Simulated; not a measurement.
A further run on `Sc1ccc(C#Cc2ccc(C#Cc3ccccc3)cc2)cc1`.

```yaml
crystal:
  periodic: [false, false, false]
  atoms:
    - {symbol: S, position_ang: [9.777074, 0.377489, 0.100288]}
    - {symbol: C, position_ang: [8.011359, 0.375556, 0.094061]}
    - {symbol: C, position_ang: [7.240137, 1.545473, -0.015497]}
    - {symbol: C, position_ang: [5.850346, 1.475615, -0.015587]}
    - {symbol: C, position_ang: [5.184126, 0.236043, 0.093458]}
    - {symbol: C, position_ang: [3.762647, 0.165875, 0.087557]}
    - {symbol: C, position_ang: [2.539506, 0.103684, 0.070365]}
    - {symbol: C, position_ang: [1.118343, 0.030594, 0.047674]}
    - {symbol: C, position_ang: [0.370532, 0.069991, 1.245908]}
    - {symbol: C, position_ang: [-1.016698, -0.001860, 1.220770]}
    - {symbol: C, position_ang: [-1.712334, -0.116360, -0.003751]}
    - {symbol: C, position_ang: [-3.133329, -0.190397, -0.030602]}
    - {symbol: C, position_ang: [-4.355880, -0.253355, -0.054864]}
    - {symbol: C, position_ang: [-5.779054, -0.327745, -0.084117]}
    - {symbol: C, position_ang: [-6.557738, 0.846074, -0.183191]}
    - {symbol: C, position_ang: [-7.949351, 0.767434, -0.212394]}
    - {symbol: C, position_ang: [-8.589133, -0.474725, -0.143752]}
    - {symbol: C, position_ang: [-7.826736, -1.643544, -0.045461]}
    - {symbol: C, position_ang: [-6.434534, -1.576615, -0.015505]}
    - {symbol: C, position_ang: [-0.964824, -0.155841, -1.202188]}
    - {symbol: C, position_ang: [0.422178, -0.083664, -1.176792]}
    - {symbol: C, position_ang: [5.969149, -0.932912, 0.205155]}
    - {symbol: C, position_ang: [7.357745, -0.865324, 0.204783]}
    - {symbol: H, position_ang: [9.931685, 1.713066, -0.027779]}
    - {symbol: H, position_ang: [7.728859, 2.520381, -0.101978]}
    - {symbol: H, position_ang: [5.260844, 2.391927, -0.101895]}
    - {symbol: H, position_ang: [0.898494, 0.158586, 2.198695]}
    - {symbol: H, position_ang: [-1.585340, 0.029456, 2.153535]}
    - {symbol: H, position_ang: [-6.053891, 1.814481, -0.236713]}
    - {symbol: H, position_ang: [-8.540308, 1.684704, -0.289484]}
    - {symbol: H, position_ang: [-9.681064, -0.531989, -0.167145]}
    - {symbol: H, position_ang: [-8.321653, -2.617573, 0.008228]}
    - {symbol: H, position_ang: [-5.835152, -2.487331, 0.061124]}
    - {symbol: H, position_ang: [-1.492938, -0.244640, -2.154846]}
    - {symbol: H, position_ang: [0.990941, -0.115305, -2.109467]}
    - {symbol: H, position_ang: [5.471910, -1.902340, 0.290940]}
    - {symbol: H, position_ang: [7.944080, -1.784919, 0.290495]}
basis:
  gaussian: {orbitals: def2-SVP}
hamiltonian: {xc: {name: r2SCAN0}, pseudopotentials: {relativity: scalar}}
scf: {omitted_lower_state_checks: [starts]}
```

```sh
$ dft run in.yaml --threads 2 --pin off --events-out ev --progress --plain --max-ram 32768MiB --backend cuda --devices 0, --max-vram 18GiB
```

Shortened log:

```
Functional definition: r2SCAN0
4496 factors; their error is unknown
mean field evaluation 1: about -33856.6834 eV, gradient 7.3e1 eV
mean field evaluation 2: about -33859.8635 eV, gradient 6.7e1 eV
mean field evaluation 4: about -33871.7344 eV, gradient 6.8e0 eV
mean field evaluation 8: about -33871.8586 eV, gradient 3.7e-1 eV
mean field evaluation 16: about -33871.8401 eV, gradient 4.5e-3 eV
mean field -33871.84013146 eV, -1244.7671656734 hartree, gradient 8.1e-5 eV, S^2 0.000000; 0 other end points of the search recorded, 0 dependent functions left out
reference -33871.84014911 eV, -1244.7671663218 hartree; 81, 81 occupied and 315, 315 virtual orbitals, 4496 factors
Total energy: -33871.84014911 eV, -1244.7671663218 hartree
Relativity: scalar
Checks for a lower state left out: starts
```

Hardware: 2 threads of AMD EPYC 7R13 on a shared host and a share (18 GiB) of an NVIDIA H100 80GB HBM3. Wall time 7.5 s, peak host memory 1.2 GiB.
